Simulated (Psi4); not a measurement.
tantalum atom (Ta), quartet (core potentials on Ta).

Here is a job for Psi4.
```
memory 2 GB

molecule mol {
0 4
  Ta    0.000000    0.000000    0.000000
}

set basis def2-sv(p)
set reference uks

energy('blyp')
print_variables()
```

Problem. What does this run give for the number of basis functions, <S^2>, total energy, dipole moment?

Solution. 
```
Item                              Result
-------------------------  -------------
number of basis functions             25
<S^2>                              3.754
total energy               -56.820183 Ha
dipole moment                     0.00 D
```

These values belong to the state on which the SCF converged, which isn't shown to be the lowest.
